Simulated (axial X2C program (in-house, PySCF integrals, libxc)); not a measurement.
Testing model relations on HsH

A bond curve at the PBE0 level, 2c, was computed with an in-house relativistic program for diatomic molecules (basis Hs dyall-v3z [14s16p12d9f2g], H dyall-v3z [6s2p1d] (cores contracted in-house)) for the state Ω = 5/2 (⟨Sz⟩ = 1.17, ⟨Lz⟩ = 1.33 at PBE0). Its fit gives Re = 1.6492 Å, ωe = 2171.7 cm⁻¹, ωexe = 41.5 cm⁻¹ and αe = 1.748e-01 cm⁻¹; the masses are 270.0000 and 1.0078 u. Two-component means X2C with spin–orbit coupling and atomic mean-field Coulomb and Gaunt terms.

**Question.** Find the reduced mass, Be and the force constant.

**Answer.** From the PBE0 values: μ = 1.0041 u. Be = 16.8576/(μ Re²) = 6.173 cm⁻¹. k = 5.8918×10⁻⁷ μ ωe² = 2.79 mdyn/Å.

**Question.** Estimate the centrifugal constant by the Kratzer relation.

**Answer.** D = 4Be³/ωe² = 1.99e-04 cm⁻¹.

**Question.** Estimate De from a Morse curve and compare with the computed well depth of 2.378 eV to Hs + H.

**Answer.** De(Morse) = ωe²/(4ωexe) = 3.523 eV against 2.378 eV computed, a ratio of 1.48. The extrapolation overshoots: the well softens faster than a Morse curve, or the lowest atomic limit lies below the one to which the curve heads.

**Question.** A Morse curve ties αe to the other constants (Pekeris). How well does that hold?

**Answer.** αe(Morse) = 6Be²/ωe × (√(ωexe/Be) − 1) = 1.677e-01 cm⁻¹; the PBE0 curve gives 1.748e-01 cm⁻¹, a ratio of 0.96.

**Question.** The dipole moment p changes by 0.47 D/Å at Re. What harmonic infrared intensity follows?

**Answer.** I = 42.256 × (dp/dR)²/μ = 9.3 km/mol.

Occupations by symmetry block were frozen at the best pattern of an incomplete PBE0 search. Dissociation energies refer to the lowest single-determinant-based atoms at the same level and basis. Density functionals use the spin component along the axis (collinear). PBE0 can misorder states that lie within some tenths of an eV, so this need not be the ground state of the molecule. The nearest other spin-free determinant of the search, M_S = 3/2, Λ = 2, lies 0.34 eV up at the distance of the search. Without a current term, density functionals place determinants with orbital angular momentum somewhat too high. With several unpaired electrons one determinant need not be a pure state. A state of lower Ω lies just above, and one determinant can place such states too high, so the state shown need not be the lowest. The search has Ω = 3/2 only 0.07 eV up.

Cost: the calculation behind this (2 atoms in its input) took 25 s on one thread of Arm Neoverse N1. The host was shared, so the time is rough.
